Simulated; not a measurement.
`C=C[Si](O)(O)C=C` + `BNC` → `BN(C)C=C` + `C=C[SiH](O)O`  (substitution at a C–Si bond)

Isolated molecules relaxed with PBE0-D4/def2-TZVP; ΔE leaves out vibrations. CCSD(T)/CBS is the MP2 limit (def2-TZVPP, def2-QZVPP) plus CCSD(T) − MP2 in def2-TZVPP, frozen cores. DFT in def2-TZVPP. B3LYP here is the variant with VWN-RPA as its local correlation; programs differ in this. Each species was taken in one conformer, which may not be the lowest.

`C=C[Si](O)(O)C=C`:

Z-matrix (Å, degrees):
```
Si
C 1 1.852
O 1 1.648 2 104.5
O 1 1.647 2 111.9 3 -120.9
C 1 1.854 2 112.8 3 122.4
C 2 1.331 1 123.5 3 -7.9
H 2 1.089 1 118.3 3 172.3
H 3 0.958 1 117.2 2 163.1
H 4 0.959 1 116.8 2 57.8
C 5 1.331 1 122.8 2 -25.1
H 5 1.090 1 119.0 2 154.7
H 6 1.086 2 121.2 1 0.1
H 6 1.087 2 122.2 1 179.8
H 10 1.087 5 122.4 1 -179.6
H 10 1.087 5 121.5 1 0.7
```

`BNC`:

Z-matrix (Å, degrees):
```
C
N 1 1.444
H 1 1.090 2 109.0
H 1 1.094 2 111.6 3 119.5
H 1 1.094 2 111.6 3 -119.5
B 2 1.383 1 126.9 3 0.1
H 2 1.008 1 113.9 3 -179.9
H 6 1.197 2 118.8 1 180.0
H 6 1.199 2 118.9 1 -0.0
```

`BN(C)C=C`:

Z-matrix (Å, degrees):
```
C
N 1 1.449
H 1 1.087 2 109.1
H 1 1.094 2 110.7 3 -120.1
H 1 1.094 2 110.7 3 120.1
C 2 1.395 1 116.5 3 -180.0
B 2 1.399 1 122.3 3 0.0
C 6 1.331 2 126.4 1 -0.0
H 6 1.084 2 112.9 1 -180.0
H 7 1.195 2 118.5 1 180.0
H 7 1.195 2 119.0 1 -0.0
H 8 1.081 6 119.4 2 -180.0
H 8 1.082 6 123.3 2 0.0
```

`C=C[SiH](O)O`:

```xyz
11

C    -0.440   -0.567   -1.738
C    -0.744    0.281   -0.758
Si    0.324    0.540    0.730
O     1.570   -0.518    0.548
O    -0.514    0.311    2.126
H    -1.085   -0.711   -2.600
H     0.474   -1.153   -1.712
H    -1.671    0.847   -0.835
H     0.825    1.929    0.864
H     2.288   -0.464    1.179
H    -1.028   -0.496    2.196
```

| species | B3LYP-D4 energy (Eh) |
| --- | --- |
| `C=C[Si](O)(O)C=C` | -597.44198 |
| `BNC` | -121.40943 |
| `BN(C)C=C` | -198.84070 |
| `C=C[SiH](O)O` | -519.99787 |

Task: Work out ΔE.

Result: ΔE = (-198.84070) + (-519.99787) − (-597.44198) − (-121.40943) = 0.01284 Eh = +0.35 eV. CCSD(T)/CBS gives +0.37 eV.

Largest T1 diagnostic among the species: 0.013.

Wall-clock times of runs on species here (9 to 15 atoms): PBE0-D4/def2-TZVPP single point (4 runs), 0.85 to 2.5 s each on 2 to 4 threads, plus one NVIDIA H100 GPU for one of the runs; MP2/def2-QZVPP single point (4 runs), 4.2 to 23 s each on 2 to 4 threads, plus one NVIDIA H100 GPU for one of the runs; PBE0-D4/def2-TZVP relaxation (4 runs), 4.7 to 76 s each on 2 to 4 threads, plus one NVIDIA H100 GPU for one of the runs; PBE0-D4/def2-TZVP vibrational analysis (3 runs), 28 s to 2.3 min each on 4 threads. They ran on various AMD EPYC, Arm Neoverse and Intel Xeon processors. The hosts and some GPUs were shared, so the times are rough. The program was a development build.
